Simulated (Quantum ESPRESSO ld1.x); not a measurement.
Values are calculated unless marked as measured or tabulated.
All-electron atom: Rn2+ in [Hg] 6p3 5f1 (not the ground configuration). Code: ld1.x of Quantum ESPRESSO 7.5. Model: Dirac Kohn-Sham, PBE, spin-unpolarised, spherical densities, point nucleus; open shells are shared between the two j in proportion to 2j + 1.

X-ray form factor f0, the Fourier transform of the density (f0(0) = 84):

| sin(theta)/lambda (1/angstrom) | f0 (electrons) |
|---|---|
| 0.05 | 82.894 |
| 0.1 | 80.070 |
| 0.15 | 76.356 |
| 0.2 | 72.327 |
| 0.25 | 68.323 |
| 0.3 | 64.514 |
| 0.4 | 57.640 |
| 0.5 | 51.701 |
| 0.6 | 46.603 |
| 0.8 | 38.525 |
| 1 | 32.389 |
| 1.25 | 26.332 |
| 1.5 | 21.702 |
| 2 | 16.161 |

Timing: the calculation behind this took 0.99 s of wall time on one thread (processor not recorded).
